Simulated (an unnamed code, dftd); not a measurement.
Reaction: H2BO2 (SMILES [O]BO, doublet) → H2BO2 (SMILES [B](O)O, doublet)
Each species at its own B3LYP-D3(BJ)/def2-TZVP minimum (unnamed code), one conformer.

Wanted: isomerisation energy (enthalpy at 298 K, B3LYP-D3(BJ) rigid-rotor harmonic-oscillator terms), in kcal/mol. Radicals and triplets start from unrestricted determinants; spin-orbit coupling is neglected. Correlated methods leave the cores frozen. Rows without X2C or -DK are non-relativistic. CBS(X,Y): correlation extrapolated as X^-3, Hartree-Fock from the larger set. A bracket is a step between two methods taken in the basis named. Functionals run without relativity, which enters their misses. Double hybrids freeze cores in their MP2 part. 'core' is core correlation in cc-pwCVTZ, 'X2C' scalar relativity in cc-pVTZ-DK, both at CCSD(T).

Compared with CCSD(T)/CBS(cc-pVTZ,cc-pVQZ) + [CCSDT(Q) - CCSD(T)]/cc-pVDZ + core + X2C (unnamed code): -3.9 kcal/mol.

Costs are rough ratios of core time, to one figure, on one kind of shared machine, summed over the single points of the molecules; atoms, geometries and frequencies are left out. The first row took roughly 20 core seconds; short runs hold start-up time.

| level | program | cost relative to the first row | difference (kcal/mol) |
|---|---|---|---|
| PBE-D3(BJ)/def2-TZVPD | unnamed code + dftd3 | 1 | 1.4 |
| r2SCANh/def2-TZVPD | unnamed code | 1 | 1.8 |
| B2GP-PLYP-D4/def2-TZVPD | unnamed code + dftd4 | 1 | 0.6 |
| B2GP-PLYP/def2-TZVPD | unnamed code | 1 | 0.7 |
| CCSD(T)/cc-pVTZ | unnamed code | 4 | 1.5 |
| CCSDT(Q)/cc-pVDZ | unnamed code | 30 | 5.8 |

The dearest row costs roughly 30 times the first. Costs within a factor of two don't rank. The table holds for this case alone.
